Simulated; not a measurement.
Values are calculated unless marked as measured or tabulated.
Problem. The astatine anion At-, [Rn], held by a Watson sphere: a shell of charge +1.44 at radius R that stands for the Madelung well of a crystal (potential energy -1.44/R inside, -1.44/r outside, in hartree with lengths in bohr). Level of theory: scalar-relativistic Kohn-Sham, LB94 model potential, spin-unpolarised, spherical densities, finite nucleus; Fermi nuclear charge, rms radius of each element as measured or else 0.836 A^(1/3) + 0.57 fm (a radial shooting solver on a logarithmic mesh with Libxc functionals). Response by self-consistent Sternheimer equations with the Hartree and adiabatic LDA kernel, the relativistic mass of each level held fixed and spin-orbit coupling left out. The sphere does not respond.

| R (bohr) | e(5d) (eV) | e(6s) (eV) | e(6p) (eV) | <r> 6p (bohr) | sum of <r^2> (bohr^2) | X-ray form factor at sin(theta)/lambda = 0.2 1/angstrom | alpha (bohr^3) |
|---|---|---|---|---|---|---|---|
| 3.41 | -47.649 | -26.681 | -13.738 | 2.643 | 84.20 | 71.645 | 44.01 |
| 4.07 | -46.583 | -25.511 | -12.592 | 2.697 | 86.51 | 71.635 | 51.33 |
| 4.69 | -45.693 | -24.577 | -11.649 | 2.727 | 87.95 | 71.637 | 57.18 |
| 5.72 | -44.458 | -23.317 | -10.372 | 2.753 | 89.28 | 71.642 | 64.10 |

Estimate the row for R = 4.47 bohr.

Solution. e(5d) (eV) -45.996; e(6s) (eV) -24.892; e(6p) (eV) -11.968; <r> 6p (bohr) 2.718; sum of <r^2> (bohr^2) 87.51; X-ray form factor at sin(theta)/lambda = 0.2 1/angstrom 71.636; alpha (bohr^3) 55.24.

Cost: 5 timed runs behind this needed 0.27 to 0.29 s of wall time each (median 0.29 s), on one thread (processor not recorded).
